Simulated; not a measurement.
Someone proposes this structure and relaxes it. Ge2H6O2 (intended: SMILES [OH][GeH]([OH])[GeH3]), positions of O3 and Ge4 exchanged.

```xyz
10

O     -1.4387    -1.1638    -1.1382
Ge    -0.7600    -0.0938     0.1243
O      1.6302    -0.1754     0.0353
Ge    -1.3092     1.5851    -0.1574
H     -2.4187    -1.1137    -1.0058
H     -1.2408    -0.5689     1.5193
H     -0.8947     2.1078     0.5744
H      2.1091     0.2964    -1.3612
H      2.1057    -1.6298     0.2830
H      2.2171     0.7561     1.1263
```
Charge 0, spin multiplicity 1.

Calculation: PBE-D3(BJ)/def2-TZVP, restricted.

After 55 energy evaluations the energy has fallen by 19.02 eV and it rearranges. Against the start: Newly counted as bonds: Ge2–O3 (2.39 → 2.19 Å), O3–H9 (1.55 → 0.98 Å), O3–H10 (1.55 → 0.99 Å), Ge4–H8 (3.85 → 1.64 Å). The end point (C1): minimum.

Final geometry:
```xyz
10

O     -0.9265    -1.7036    -0.6686
Ge    -0.8259    -0.2902     0.4738
O      1.3570    -0.4684     0.5611
Ge    -0.9402     2.0386    -0.3477
H     -1.0472    -1.3758    -1.5770
H     -1.0253    -1.0555     1.8248
H      0.0160     2.2350     0.9429
H      0.3341     1.4628    -1.2021
H      1.5299    -1.2056    -0.0607
H      1.5281     0.3628     0.0535
```

Another start of this set ends 1.01 eV lower at this level (the intended structure, SMILES [OH][GeH]([OH])[GeH3]; C1). On the way the run lingered on a plateau 0.51 eV above its end. Bonds are judged by distance (1.2 times the sum of covalent radii, 1.32 for bridging hydrogen, 1.5 where pieces are held stiffly; atoms across a flat four-ring of two O, N, S or halogen bridges, and doubly bridged s-block atoms, are not joined).
